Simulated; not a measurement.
Results of a calculation; reference values are marked as such.
Pb LXI, 22 electrons, occupied as [Ne] 3s2 3p4 3d4 4f2 (not the ground configuration).

Code: a radial shooting solver on a logarithmic mesh with Libxc functionals. Model: Dirac Kohn-Sham, BLYP, spin-unpolarised, spherical densities, finite nucleus; open shells are shared between the two j in proportion to 2j + 1; Fermi nuclear charge, rms radius 5.5012 fm.

Energy parts (Ry):
part                       energy
total                 -34121.9440
kinetic                40619.1029
electron-nucleus      -78554.2926
Hartree                 4264.0087
exchange-correlation    -450.7630

Orbitals (lengths in bohr, moments of r in powers of bohr; <r^-3> diverges for s and p1/2; r(max) is where P^2 peaks):
| orbital | occ. | eigenvalue (Ry) | r(max) | <1/r> | <r> | <r^-3> | small-component weight |
|---|---|---|---|---|---|---|---|
| 1s1/2 | 2 | -6793.269 | 0.009844 | 101.3 | 0.01605 | - | 9.78e-02 |
| 2s1/2 | 2 | -1473.150 | 0.05718 | 25.24 | 0.06644 | - | 2.29e-02 |
| 2p1/2 | 2 | -1431.383 | 0.04180 | 25.17 | 0.05444 | - | 2.29e-02 |
| 2p3/2 | 4 | -1267.882 | 0.04943 | 20.12 | 0.06317 | 23810 | 2.02e-02 |
| 3s1/2 | 2 | -557.8264 | 0.1564 | 9.794 | 0.1653 | - | 8.54e-03 |
| 3p1/2 | 1.33333 | -540.9265 | 0.1450 | 9.712 | 0.1550 | - | 8.47e-03 |
| 3p3/2 | 2.66667 | -499.5778 | 0.1590 | 8.360 | 0.1688 | 6435 | 7.75e-03 |
| 3d3/2 | 1.6 | -474.9480 | 0.1217 | 8.234 | 0.1447 | 1155 | 7.56e-03 |
| 3d5/2 | 2.4 | -465.6381 | 0.1255 | 7.932 | 0.1489 | 944.3 | 7.37e-03 |
| 4s1/2 | 0 | -286.7852 | 0.3182 | 4.981 | 0.3167 | - | 4.20e-03 |
| 4p1/2 | 0 | -279.3612 | 0.3104 | 4.931 | 0.3093 | - | 4.15e-03 |
| 4p3/2 | 0 | -263.9456 | 0.3311 | 4.424 | 0.3282 | 2469 | 3.89e-03 |
| 4f5/2 | 0.857143 | -239.5735 | 0.2436 | 4.111 | 0.2764 | 110.8 | 3.51e-03 |
| 4f7/2 | 1.14286 | -238.2550 | 0.2459 | 4.065 | 0.2789 | 105.6 | 3.48e-03 |

The highest occupied level is 4f7/2 at -3241.6 eV. The configuration is held as typed, so some empty levels lie below it. Summed over all electrons, <r^2> = 0.4990 bohr^2, which gives a Langevin (diamagnetic) susceptibility term of -0.395 x 10^-6 cm^3/mol. The density falls to 0.001 e/bohr^3 at r = 0.76 bohr. The electron density at the nucleus is 2.724e+06 e/bohr^3.

Timing: the run behind this took 0.06 s (wall time) on one thread (processor not recorded).
